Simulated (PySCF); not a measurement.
What does the PBE0-D3(BJ)/def2-SVP structure of `CC1[N](C)[In]([CH3])([CH3])<-[N]=1C` (InMe2(amdMe)) look like in three dimensions?

```xyz
24
C6H15InN2 angstrom
In     1.2952    0.0069    0.8465
C      1.0282   -0.0073    2.9938
H     -0.0428    0.0532    3.2342
H      1.5444    0.8457    3.4593
H      1.4360   -0.9313    3.4308
C      3.1009    0.0375   -0.3467
H      2.8405   -0.0054   -1.4139
H      3.7489   -0.8185   -0.1057
H      3.6726    0.9593   -0.1604
N     -0.3673    1.1078   -0.1824
C     -0.8498    2.4171   -0.5001
C     -0.9621   -0.0092   -0.5782
C     -2.2113   -0.0139   -1.4101
N     -0.3434   -1.1190   -0.1997
C     -0.7964   -2.4326   -0.5434
H     -0.9258    2.6037   -1.5889
H     -0.1564    3.1700   -0.0984
H     -1.8431    2.6370   -0.0609
H     -1.9462    0.0193   -2.4795
H     -2.8377    0.8617   -1.1952
H     -2.8031   -0.9228   -1.2412
H     -0.0994   -3.1782   -0.1345
H     -0.8441   -2.6073   -1.6358
H     -1.7953   -2.6742   -0.1295
```

Any rigid rotation of these coordinates is as good. Atoms count from 1 in this order. N10 (nitrogen bonded to 2 C and In) is planar (angles 143.2°, 123.6° and 93.2°, sum 360.0°, 0.01 Å off the plane of its three neighbours). The C–N distances run from 1.326 Å (C12–N14) to 1.431 Å (N14–C15), a spread of 0.105 Å. Of the pairs four or more bonds apart, C15···H21 is among the closest relative to their van der Waals radii: 2.61 Å, 90 % of the sum of Bondi's values. In1 (indium bonded to 2 C and 2 N) has angles from 59.5° to 130.5°.

Bonds between heavy atoms (Å): In1–C2 2.164, In1–C6 2.164, In1–N10 2.244, In1–N14 2.247, N10–C11 1.431, N10–C12 1.326, C12–C13 1.501, C12–N14 1.326, N14–C15 1.431.

The calculation used PySCF 2.14.0, PBE0-D3(BJ)/def2-SVP geometry optimisation, gas phase, def2 core potentials past Kr.

Point group: near Cs, missed by 0.16 Å at most; the miss may be what the optimiser left on a soft mode. Whether it is a minimum is left open (no frequencies). The numbers are those of one conformer (C2–In1–N10–C11 79°, C2–In1–N14–C12 103°, In1–N10–C12–C13 -178°, N10–C12–N14–In1 0°).

The PBE0-D3(BJ)/def2-SVP geometry optimisation behind this (24 atoms in its input) needed 5.2 min (wall time) on one thread of Arm Neoverse V1, with a peak memory of 1 GiB. The host was shared with other jobs.
